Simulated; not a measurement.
Born–Oppenheimer molecular dynamics of BClFH₆N (10 atoms, charge 0, multiplicity 1). It starts from a rough guess of a transition structure, not a stationary point.

Theory: UHF/6-31G*.

| Property | Result |
| --- | --- |
| ensemble | NVE (velocity Verlet) |
| time step | 0.5 fs |
| steps asked | 150 |
| starting velocities drawn for | 300 K |
| seed | 33854 |

Frames 1 fs apart, positions in Å, forces in eV/Å.

Velocities at 20.0 fs (Å/ps):

```
B -2.42 6.64 -4.96
Cl -3.26 -0.44 2.72
H -20.82 29.45 -15.92
H -3.40 -6.36 -17.22
H -24.45 -35.07 21.56
F 8.60 -6.50 3.72
H 106.63 -28.49 5.35
N -5.58 7.30 -7.00
H 9.33 18.60 10.12
H -11.39 -12.93 -19.24
```

```xyz
10
Properties=species:S:1:pos:R:3:forces:R:3 time_fs=20.0 energy_less_start_eV=-0.915 T=1180
B -0.072 -1.502 0.397 1.39 -3.93 -0.30
Cl 1.695 -0.662 -0.176 0.83 0.38 -0.22
H -0.364 -2.191 -0.557 0.27 0.11 0.16
H 0.268 -2.061 1.400 0.00 -0.05 -0.04
H -0.497 0.733 -0.085 -2.67 -1.75 2.00
F -0.986 -0.570 0.605 -2.07 2.37 0.75
H 0.972 1.029 -0.543 -2.95 1.31 0.04
N -0.157 1.512 -0.517 5.95 0.52 -3.37
H -0.170 2.388 -0.093 -0.37 1.18 1.31
H -0.452 1.596 -1.466 -0.37 -0.13 -0.32
10
Properties=species:S:1:pos:R:3:forces:R:3 time_fs=21.0 energy_less_start_eV=-0.663 T=935
B -0.073 -1.498 0.392 1.57 -4.33 -0.57
Cl 1.692 -0.663 -0.174 0.97 0.64 -0.28
H -0.383 -2.161 -0.573 0.37 0.00 0.12
H 0.264 -2.067 1.382 0.08 -0.13 0.04
H -0.532 0.693 -0.056 -1.04 1.15 0.27
F -0.978 -0.576 0.609 -2.54 2.83 1.02
H 1.064 1.006 -0.537 -3.35 0.83 0.08
N -0.161 1.520 -0.525 4.52 -1.08 -1.47
H -0.162 2.411 -0.077 -0.46 0.04 0.45
H -0.464 1.583 -1.486 -0.11 0.05 0.34
10
Properties=species:S:1:pos:R:3:forces:R:3 time_fs=22.0 energy_less_start_eV=-0.325 T=613
B -0.074 -1.496 0.386 1.72 -4.48 -0.79
Cl 1.689 -0.663 -0.171 1.07 0.81 -0.31
H -0.399 -2.131 -0.587 0.43 -0.15 0.05
H 0.262 -2.075 1.365 0.13 -0.22 0.13
H -0.577 0.663 -0.024 0.10 2.82 -0.89
F -0.971 -0.580 0.613 -2.88 3.19 1.27
H 1.124 0.991 -0.531 -3.43 0.45 0.08
N -0.162 1.526 -0.534 3.27 -1.63 0.08
H -0.159 2.434 -0.058 -0.51 -1.04 -0.44
H -0.478 1.570 -1.503 0.11 0.25 0.83
10
Properties=species:S:1:pos:R:3:forces:R:3 time_fs=23.0 energy_less_start_eV=-0.104 T=401
B -0.073 -1.500 0.380 1.70 -4.30 -0.92
Cl 1.686 -0.663 -0.169 1.13 0.90 -0.32
H -0.411 -2.103 -0.600 0.46 -0.33 -0.07
H 0.261 -2.085 1.350 0.16 -0.32 0.20
H -0.622 0.660 0.000 0.80 3.34 -1.47
F -0.966 -0.583 0.618 -3.00 3.33 1.44
H 1.151 0.981 -0.524 -3.44 0.26 0.06
N -0.160 1.532 -0.543 2.46 -1.72 1.12
H -0.161 2.448 -0.042 -0.49 -1.59 -1.05
H -0.491 1.559 -1.512 0.23 0.43 1.01
10
Properties=species:S:1:pos:R:3:forces:R:3 time_fs=24.0 energy_less_start_eV=-0.160 T=456
B -0.070 -1.506 0.373 1.45 -3.81 -0.89
Cl 1.684 -0.663 -0.166 1.17 0.93 -0.32
H -0.418 -2.077 -0.615 0.45 -0.50 -0.19
H 0.261 -2.098 1.336 0.18 -0.40 0.23
H -0.659 0.688 0.009 1.21 3.18 -1.68
F -0.962 -0.584 0.624 -2.84 3.20 1.49
H 1.145 0.973 -0.516 -3.42 0.23 0.01
N -0.156 1.536 -0.551 1.97 -1.84 1.80
H -0.167 2.447 -0.036 -0.41 -1.53 -1.28
H -0.502 1.553 -1.512 0.25 0.54 0.83
10
Properties=species:S:1:pos:R:3:forces:R:3 time_fs=25.0 energy_less_start_eV=-0.497 T=779
B -0.066 -1.516 0.365 1.03 -3.11 -0.73
Cl 1.682 -0.662 -0.164 1.17 0.87 -0.29
H -0.422 -2.057 -0.631 0.42 -0.64 -0.29
H 0.263 -2.115 1.324 0.17 -0.45 0.20
H -0.685 0.747 0.004 1.30 2.47 -1.54
F -0.960 -0.584 0.630 -2.44 2.84 1.42
H 1.107 0.968 -0.508 -3.38 0.39 -0.07
N -0.152 1.539 -0.558 1.79 -2.07 2.06
H -0.178 2.432 -0.043 -0.25 -0.87 -1.09
H -0.510 1.551 -1.504 0.19 0.57 0.35
10
Properties=species:S:1:pos:R:3:forces:R:3 time_fs=26.0 energy_less_start_eV=-0.969 T=1232
B -0.061 -1.530 0.356 0.56 -2.35 -0.50
Cl 1.680 -0.661 -0.161 1.14 0.71 -0.25
H -0.421 -2.042 -0.649 0.38 -0.71 -0.31
H 0.266 -2.136 1.315 0.12 -0.45 0.11
H -0.699 0.828 -0.017 0.81 1.05 -0.87
F -0.959 -0.582 0.638 -1.89 2.34 1.23
H 1.036 0.967 -0.502 -3.28 0.74 -0.19
N -0.145 1.541 -0.564 2.05 -2.16 1.59
H -0.190 2.408 -0.059 -0.01 0.31 -0.56
H -0.517 1.555 -1.493 0.11 0.53 -0.25
10
Properties=species:S:1:pos:R:3:forces:R:3 time_fs=27.0 energy_less_start_eV=-1.353 T=1601
B -0.056 -1.545 0.347 0.19 -1.65 -0.27
Cl 1.679 -0.660 -0.159 1.08 0.44 -0.18
H -0.416 -2.035 -0.671 0.32 -0.71 -0.25
H 0.271 -2.162 1.306 0.02 -0.40 -0.03
H -0.706 0.920 -0.045 -0.57 -1.12 0.50
F -0.959 -0.579 0.646 -1.31 1.80 0.97
H 0.934 0.972 -0.496 -2.84 1.14 -0.31
N -0.138 1.541 -0.569 2.66 -1.56 0.21
H -0.203 2.388 -0.081 0.32 1.64 0.09
H -0.523 1.564 -1.484 0.12 0.42 -0.73
10
Properties=species:S:1:pos:R:3:forces:R:3 time_fs=28.0 energy_less_start_eV=-1.526 T=1765
B -0.050 -1.561 0.338 -0.04 -1.04 -0.12
Cl 1.678 -0.659 -0.157 0.99 0.15 -0.10
H -0.408 -2.034 -0.695 0.26 -0.65 -0.09
H 0.275 -2.191 1.297 -0.09 -0.32 -0.18
H -0.719 1.000 -0.069 -2.33 -3.06 1.97
F -0.959 -0.575 0.654 -0.80 1.28 0.69
H 0.806 0.988 -0.494 -1.08 0.92 -0.34
N -0.129 1.540 -0.573 2.04 0.15 -1.38
H -0.212 2.383 -0.102 0.76 2.30 0.42
H -0.527 1.577 -1.481 0.28 0.26 -0.88
10
Properties=species:S:1:pos:R:3:forces:R:3 time_fs=29.0 energy_less_start_eV=-1.360 T=1595
B -0.045 -1.579 0.328 -0.17 -0.53 -0.04
Cl 1.677 -0.658 -0.155 0.86 -0.04 -0.04
H -0.398 -2.039 -0.720 0.20 -0.53 0.12
H 0.279 -2.223 1.286 -0.21 -0.21 -0.31
H -0.752 1.053 -0.074 -2.54 -3.15 2.00
F -0.960 -0.570 0.663 -0.38 0.76 0.44
H 0.669 1.012 -0.495 3.95 -1.65 0.06
N -0.118 1.540 -0.578 -3.58 3.51 -1.78
H -0.215 2.399 -0.119 1.30 1.79 0.24
H -0.528 1.593 -1.487 0.57 0.04 -0.70
10
Properties=species:S:1:pos:R:3:forces:R:3 time_fs=30.0 energy_less_start_eV=-0.767 T=1050
B -0.040 -1.597 0.319 -0.31 -0.10 -0.02
Cl 1.677 -0.657 -0.153 0.74 -0.13 0.01
H -0.386 -2.050 -0.744 0.14 -0.39 0.33
H 0.281 -2.257 1.273 -0.29 -0.10 -0.39
H -0.809 1.076 -0.061 -0.81 -1.79 0.62
F -0.961 -0.565 0.672 -0.03 0.24 0.22
H 0.572 1.018 -0.495 10.14 -6.18 0.92
N -0.110 1.541 -0.585 -12.10 8.02 -1.14
H -0.205 2.432 -0.134 1.70 0.57 -0.17
H -0.525 1.609 -1.500 0.82 -0.15 -0.38
10
Properties=species:S:1:pos:R:3:forces:R:3 time_fs=31.0 energy_less_start_eV=-1.075 T=1329
B -0.034 -1.615 0.310 -0.54 0.25 0.01
Cl 1.676 -0.656 -0.151 0.70 -0.23 0.05
H -0.373 -2.064 -0.764 0.09 -0.23 0.49
H 0.280 -2.292 1.256 -0.31 0.01 -0.42
H -0.874 1.082 -0.043 1.07 -0.49 -0.70
F -0.962 -0.560 0.681 0.29 -0.28 0.02
H 0.565 0.969 -0.486 7.38 -4.61 0.78
N -0.110 1.548 -0.592 -11.25 6.31 0.44
H -0.178 2.471 -0.151 1.72 -0.52 -0.50
H -0.513 1.623 -1.516 0.85 -0.22 -0.17
```

Of the whole run (75 fs, mean temperature of the second half 1182 K): The conserved energy stayed within 3 meV per atom of its start (net change -0.71 meV per atom), so there is no drift, though single steps change it by up to 28 meV in the whole system, a sign of fast motions only just resolved. The system heated up, since it started high on the potential surface and ran downhill. A run of 0.075 ps of so small a system gives no equilibrium averages. The orbitals stay closed-shell, which can raise the energy where a bond breaks towards radicals; this wasn't checked here.

Run time: 4 min on 1 thread of Arm Neoverse V1, with other jobs on the host, peak memory 0.16 GiB.
